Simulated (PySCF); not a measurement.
Compound: 3-hydroxypyridine, C5H5NO.
Bonds: O1–C2, C2–C3 (aromatic), C3–C4 (aromatic), C4–C5 (aromatic), C5–N6 (aromatic), N6–C7 (aromatic), C2–C7 (aromatic). Hydrogens: H8 on O1; H9 on C3; H10 on C4; H11 on C5; H12 on C7.

Computed by this run: PySCF, PBE0-D3(BJ)/def2-SVP geometry optimisation, gas phase; density fitting, grid level 1; the optimiser is geomeTRIC in internal coordinates, started from an MMFF94s structure.

Step 2: E = -8786.8769 eV
```
atom  x, y, z in Å  |  force x, y, z in eV/Å
O1      2.2610    0.6904   -0.0907   -0.098   0.107   0.000
C2      0.9901    0.2507   -0.0176   -0.002  -0.155   0.043
C3     -0.0537    1.0622   -0.4661    0.065   0.245  -0.124
C4     -1.3606    0.5956   -0.3923    0.102  -0.145   0.099
C5     -1.5849   -0.6767    0.1386    0.172   0.004  -0.018
N6     -0.5921   -1.4543    0.5653   -0.006  -0.081   0.034
C7      0.6575   -1.0117    0.4902   -0.260   0.053  -0.021
H8      2.8468    0.0418    0.3159   -0.014  -0.018  -0.031
H9      0.1803    2.0493   -0.8696    0.009   0.028  -0.008
H10    -2.1979    1.2074   -0.7355    0.035   0.023  -0.008
H11    -2.6024   -1.0762    0.2138    0.034  -0.033   0.023
H12     1.4558   -1.6786    0.8482   -0.036  -0.027   0.011
```

Step 3: E = -8786.8806 eV
```
atom  x, y, z in Å  |  force x, y, z in eV/Å
O1      2.2496    0.7003   -0.0905    0.043  -0.060   0.086
C2      0.9848    0.2478   -0.0114    0.008   0.134  -0.110
C3     -0.0467    1.0722   -0.4665   -0.110  -0.147   0.046
C4     -1.3483    0.5898   -0.3873   -0.071   0.103  -0.039
C5     -1.5848   -0.6815    0.1397    0.246  -0.004  -0.020
N6     -0.5972   -1.4642    0.5692   -0.044   0.006  -0.007
C7      0.6491   -1.0146    0.4936   -0.069  -0.008   0.054
H8      2.8457    0.0464    0.2921    0.017  -0.004  -0.020
H9      0.1887    2.0600   -0.8693   -0.008  -0.022   0.009
H10    -2.1837    1.2009   -0.7350   -0.019   0.022  -0.005
H11    -2.6038   -1.0781    0.2075    0.026  -0.006   0.018
H12     1.4466   -1.6790    0.8579   -0.017  -0.011  -0.010
```

Q: Estimate the geometry and energy of step 4. (The exact step hangs on the optimiser's Hessian estimate; all steps are aligned on step 3, rigid shifts and turns removed.)

A: E = -8786.8812 eV, largest force 0.286 eV/Å
```
atom  x, y, z in Å  |  force x, y, z in eV/Å
O1      2.2493    0.6976   -0.0832    0.015  -0.004   0.035
C2      0.9823    0.2494   -0.0128   -0.018   0.024  -0.025
C3     -0.0512    1.0719   -0.4684    0.006   0.005  -0.002
C4     -1.3539    0.5958   -0.3910    0.119  -0.056   0.028
C5     -1.5711   -0.6791    0.1354   -0.282  -0.048   0.001
N6     -0.5946   -1.4676    0.5699    0.002   0.094  -0.045
C7      0.6469   -1.0128    0.4960    0.158   0.001   0.025
H8      2.8432    0.0358    0.2889    0.000  -0.006  -0.014
H9      0.1852    2.0596   -0.8701    0.011  -0.003   0.003
H10    -2.1921    1.2062   -0.7349    0.003  -0.022   0.009
H11    -2.5876   -1.0794    0.2098   -0.032   0.006  -0.011
H12     1.4437   -1.6777    0.8605    0.019   0.008  -0.005
```

The energy changes by -0.0005 eV. The first-order estimate −F·Δx gives -0.0071 eV and the mean of the old and new forces, exact on a quadratic surface, -0.0006 eV. The step makes an angle of 56° with the force vector and moves no atom by more than 0.016 Å.

What follows is the cost of the whole optimisation. Rough CPU time on one thread of a shared machine: about 30 s.

Time and hardware: the PBE0-D3(BJ)/def2-SVP geometry optimisation behind this (12 atoms in its input) took 34 s of wall time on one thread (processor not recorded).
